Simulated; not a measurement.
Species: Ac+. Configuration: [Rn] 5f0.5 7s1.5 (fractional occupations, a model configuration).

Method: Dirac Kohn-Sham, PBE, spin-unpolarised, spherical densities, finite nucleus; open shells fill j = l - 1/2 first; Fermi nuclear charge, rms radius 5.6697 fm; computed with a radial shooting solver on a logarithmic mesh with Libxc functionals.

Energy parts (hartree):
| part | energy |
|---|---|
| total | -25773.2209 |
| kinetic | 31001.5847 |
| electron-nucleus | -65996.4268 |
| Hartree | 9671.8942 |
| exchange-correlation | -450.2729 |

Orbitals (lengths in bohr, moments of r in powers of bohr; <r^-3> diverges for s and p1/2; r(90%) holds 90 % of the orbital's charge):
| orbital | occ. | eigenvalue (hartree) | r(90%) | <r^2> | <r^-3> |
|---|---|---|---|---|---|
| 1s1/2 | 2 | -3923.417 | 0.0265 | 0.0002874 | - |
| 2s1/2 | 2 | -723.7243 | 0.0938 | 0.004257 | - |
| 2p1/2 | 2 | -697.6761 | 0.0815 | 0.002951 | - |
| 2p3/2 | 4 | -578.2596 | 0.0945 | 0.004120 | 31330 |
| 3s1/2 | 2 | -180.5595 | 0.228 | 0.02752 | - |
| 3p1/2 | 2 | -168.6021 | 0.220 | 0.02479 | - |
| 3p3/2 | 4 | -141.3358 | 0.244 | 0.03097 | 7660 |
| 3d3/2 | 4 | -121.9567 | 0.219 | 0.02335 | 1358 |
| 3d5/2 | 6 | -116.3303 | 0.226 | 0.02500 | 1065 |
| 4s1/2 | 2 | -44.97274 | 0.484 | 0.1288 | - |
| 4p1/2 | 2 | -39.61757 | 0.488 | 0.1290 | - |
| 4p3/2 | 4 | -32.63370 | 0.538 | 0.1575 | 1980 |
| 4d3/2 | 4 | -23.98048 | 0.550 | 0.1587 | 326.2 |
| 4d5/2 | 6 | -22.68545 | 0.566 | 0.1680 | 249.2 |
| 4f5/2 | 6 | -11.34694 | 0.587 | 0.1666 | 59.82 |
| 4f7/2 | 8 | -11.02080 | 0.595 | 0.1714 | 56.21 |
| 5s1/2 | 2 | -9.76375 | 1.01 | 0.5721 | - |
| 5p1/2 | 2 | -7.74571 | 1.07 | 0.6289 | - |
| 5p3/2 | 4 | -6.18105 | 1.18 | 0.7707 | 441.2 |
| 5d3/2 | 4 | -3.23223 | 1.38 | 1.019 | 57.99 |
| 5d5/2 | 6 | -3.00624 | 1.43 | 1.085 | 43.66 |
| 5f5/2 | 0.5 | -0.19034 | 3.49 | 5.315 | 3.025 |
| 5f7/2 | 0 | -0.17521 | 3.69 | 5.897 | 2.689 |
| 6s1/2 | 2 | -1.66949 | 2.29 | 2.897 | - |
| 6p1/2 | 2 | -1.11470 | 2.62 | 3.710 | - |
| 6p3/2 | 4 | -0.87197 | 2.97 | 4.743 | 66.18 |
| 7s1/2 | 1.5 | -0.31881 | 5.80 | 18.30 | - |

The highest occupied level is 5f5/2 at -5.179 eV. The density falls to 0.001 e/bohr^3 at r = 5.01 bohr.

Run time: the calculation behind this took 0.27 s on one thread (processor not recorded).
